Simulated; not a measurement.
Geometry (Å), basis def2-TZVP:
```xyz
5

B     -0.85574    -0.00493    -0.02237
N      0.51585    -0.10079     0.00863
H     -1.47798     1.01043     0.00901
H      1.13551     0.69832     0.06204
H      1.01022    -0.97854    -0.01962
```

Output of a run of the program:

```
WARN dft: RAYON_NUM_THREADS=1 ignored (pool sized by the plan → 1); use --threads N
Functional definition: PBE
integrals: 0.01 GiB planned
456 factors; their error is unknown
mean field: 0.18 GiB planned
mean field evaluation 1: about -2203.4787 eV, gradient 4.6e1 eV
mean field evaluation 2: about -2178.7003 eV, gradient 7.9e1 eV
mean field evaluation 4: about -2211.5521 eV, gradient 5.6e0 eV
mean field evaluation 8: about -2211.7451 eV, gradient 3.1e-2 eV
mean field evaluation 16: about -2211.7369 eV, gradient 1.5e-5 eV
mean field -2211.73686176 eV, -81.2798305006 hartree, gradient 1.5e-5 eV, S^2 0.753293; 0 other end points of the search recorded, 0 dependent functions left out
the calculation of the forces begins
reference -2211.73689860 eV, -81.2798318544 hartree; 8, 7 occupied and 72, 73 virtual orbitals, 456 factors
relax step   1: F+E_penalty+E_count = -2211.73686176 eV  Δ(F+E_penalty+E_count) = +0.000e0 eV  max|allowed force component| = 3.082e-1 eV/Å  Δτ_max = 0.0000 Å  (29 SCF iters, accepted)
these checks for a lower state are left out or cut short: starts, cluster_reference, orbital_swaps, neighbouring_geometries, increment
integrals: 0.01 GiB planned
456 factors; their error is unknown
mean field: 0.18 GiB planned
mean field -2211.74134380 eV, -81.2799952125 hartree, gradient 1.1e-5 eV, S^2 0.753328; 0 other end points of the search recorded, 0 dependent functions left out
the calculation of the forces begins
reference -2211.74138064 eV, -81.2799965665 hartree; 8, 7 occupied and 72, 73 virtual orbitals, 456 factors
relax step   2: F+E_penalty+E_count = -2211.74134380 eV  Δ(F+E_penalty+E_count) = -4.482e-3 eV  max|allowed force component| = 7.518e-2 eV/Å  Δτ_max = 0.0083 Å  (32 SCF iters, accepted)
these checks for a lower state are left out or cut short: starts, cluster_reference, orbital_swaps, neighbouring_geometries, increment
integrals: 0.01 GiB planned
456 factors; their error is unknown
mean field: 0.18 GiB planned
mean field evaluation 32: about -2211.7418 eV, gradient 1.8e-5 eV
mean field -2211.74176329 eV, -81.2800106286 hartree, gradient 1.8e-5 eV, S^2 0.753344; 0 other end points of the search recorded, 0 dependent functions left out
the calculation of the forces begins
reference -2211.74180013 eV, -81.2800119823 hartree; 8, 7 occupied and 72, 73 virtual orbitals, 456 factors
relax step   3: F+E_penalty+E_count = -2211.74176329 eV  Δ(F+E_penalty+E_count) = -4.195e-4 eV  max|allowed force component| = 1.155e-2 eV/Å  Δτ_max = 0.0032 Å  (25 SCF iters, accepted)
these checks for a lower state are left out or cut short: starts, cluster_reference, orbital_swaps, neighbouring_geometries, increment
integrals: 0.01 GiB planned
456 factors; their error is unknown
mean field: 0.18 GiB planned
mean field -2211.74176698 eV, -81.2800107643 hartree, gradient 1.2e-5 eV, S^2 0.753347; 0 other end points of the search recorded, 0 dependent functions left out
the calculation of the forces begins
reference -2211.74180381 eV, -81.2800121177 hartree; 8, 7 occupied and 72, 73 virtual orbitals, 456 factors
relax step   4: F+E_penalty+E_count = -2211.74176698 eV  Δ(F+E_penalty+E_count) = -3.691e-6 eV  max|allowed force component| = 1.319e-2 eV/Å  Δτ_max = 0.0009 Å  (23 SCF iters, accepted)
these checks for a lower state are left out or cut short: starts, cluster_reference, orbital_swaps, neighbouring_geometries, increment
integrals: 0.01 GiB planned
456 factors; their error is unknown
mean field: 0.18 GiB planned
mean field -2211.74177250 eV, -81.2800109671 hartree, gradient 7.6e-6 eV, S^2 0.753346; 0 other end points of the search recorded, 0 dependent functions left out
the calculation of the forces begins
reference -2211.74180934 eV, -81.2800123207 hartree; 8, 7 occupied and 72, 73 virtual orbitals, 456 factors
relax step   5: F+E_penalty+E_count = -2211.74177250 eV  Δ(F+E_penalty+E_count) = -5.519e-6 eV  max|allowed force component| = 3.404e-4 eV/Å  Δτ_max = 0.0006 Å  (23 SCF iters, accepted)
integrals: 0.01 GiB planned
456 factors; their error is unknown
mean field: 0.18 GiB planned
mean field evaluation 64: about -2211.7418 eV, gradient 6.8e-5 eV
mean field -2211.74177250 eV, -81.2800109671 hartree, gradient 7.5e-6 eV, S^2 0.753346; 1 other end points of the search recorded, 0 dependent functions left out
the calculation of the forces begins
reference -2211.74180934 eV, -81.2800123207 hartree; 8, 7 occupied and 72, 73 virtual orbitals, 456 factors
Total energy: -2211.74180934 eV, -81.2800123207 hartree
Atom 0 at    -0.860461    -0.007534    -0.022617 Å, force     0.000340    -0.000067     0.000006 eV/Å
Atom 1 at     0.516666    -0.101557     0.008620 Å, force    -0.000241    -0.000038    -0.000008 eV/Å
Atom 2 at    -1.487719     1.016614     0.009047 Å, force    -0.000009    -0.000004    -0.000000 eV/Å
Atom 3 at     1.143661     0.702847     0.062460 Å, force     0.000056     0.000329     0.000017 eV/Å
Atom 4 at     1.015714    -0.985891    -0.019823 Å, force    -0.000147    -0.000219    -0.000014 eV/Å
Dipole moment:     0.493559     0.056607     0.015418 e Å
```

### Question
Write an input that produces this run.

### Answer
Several could match; the one computed here: 
Input:
```yaml
crystal:
  periodic: [false, false, false]
  atoms:
    - {symbol: B, position_ang: [-0.85573650, -0.00493450, -0.02237294]}
    - {symbol: N, position_ang: [0.51584742, -0.10079013, 0.00863416]}
    - {symbol: H, position_ang: [-1.47797506, 1.01043132, 0.00900960]}
    - {symbol: H, position_ang: [1.13550828, 0.69831676, 0.06203764]}
    - {symbol: H, position_ang: [1.01021735, -0.97854462, -0.01962167]}
basis:
  gaussian:
    orbitals: def2-TZVP
hamiltonian:
  xc: {name: PBE}
magnetization: {spin_polarized: true, initial_magnetization: 1}
relax: {f_tol: 0.003, max_steps: 100}
```
